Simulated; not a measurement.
Results of a calculation; reference values are marked as such.
Species: Fr LXXV. Configuration: [Ne] 3s2 4p1 (not the ground configuration).

Code: a radial shooting solver on a logarithmic mesh with Libxc functionals. Model: non-relativistic Kohn-Sham, exchange-only B88, spin-unpolarised, spherical densities, point nucleus; relativity is left out, which matters for an element this heavy.

Energy parts (hartree):
part                   energy
total             -15264.4150
kinetic            15264.4149
electron-nucleus  -31455.5596
Hartree             1084.8623
exchange            -158.1326

Orbitals (lengths in bohr, moments of r in powers of bohr):
orbital  occ.  eigenvalue (hartree)      <r>      <r^2>  <1/r>       <r^4>
1s          2             -3536.493  0.01738  0.0004034  86.48   4.094e-07
2s          2             -798.9998  0.07189   0.006039  20.76  0.00006027
2p          6             -783.0712  0.06060   0.004427  20.74  0.00003714
3s          2             -337.1333   0.1670    0.03168  8.890    0.001445
3p          0             -331.2826   0.1569    0.02834  8.849    0.001201
3d          0             -322.7729   0.1341    0.02061  8.740   0.0006900
4s          0             -184.7101   0.3028     0.1031  4.902     0.01447
4p          1             -182.1475   0.2939    0.09786  4.881     0.01325
4f          0             -176.1687   0.2363    0.06213  4.771    0.005690

The highest occupied level is 4p at -4956.5 eV. The configuration is held as typed, so some empty levels lie below it. The electron density at the nucleus is 4.751e+05 e/bohr^3.

Run time: the calculation behind this needed 0.05 s on one thread (processor not recorded).
